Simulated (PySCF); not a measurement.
Ga2(mu-H)2(F)4 (F4Ga2H2), SMILES [F][GaH][F].[F][GaH][F] (of the two monomers; the molecule is their bridged dimer), neutral, multiplicity 1.

The structure is a stationary point at PBE-D3(BJ)/def2-SVP. The isomer is the one that the SMILES or the coordinates give; other isomers of the formula were not compared.

Computed with PBE-D3(BJ)/def2-SVP in PySCF.

Frequencies are harmonic and unscaled.

```csv
mode,ν (cm⁻¹),IR (km/mol),moving atoms (share of kinetic energy)
1,48,5.3,F 88 %
2,112,9.6,"F 86 %, Ga 11 %"
3,129,0.0,"F 71 %, Ga 29 %"
4,178,0.0,"F 86 %, Ga 14 %"
5,233,0.0,"Ga 80 %, F 17 %"
6,240,48.6,"F 81 %, Ga 18 %"
7,322,0.0,"F 67 %, Ga 17 %, H 16 %"
8,415,21.4,"F 72 %, Ga 16 %, H 13 %"
9,456,322.9,"F 70 %, Ga 22 %"
10,484,0.0,"F 81 %, Ga 15 %"
11,527,0.0,"H 77 %, F 23 %"
12,529,141.6,"H 84 %, Ga 9 %"
13,544,0.0,H 91 %
14,548,78.6,"H 86 %, F 12 %"
15,695,87.3,"F 79 %, Ga 20 %"
16,695,0.0,"F 79 %, Ga 20 %"
17,2041,92.0,H 99 %
18,2042,0.0,H 99 %
```
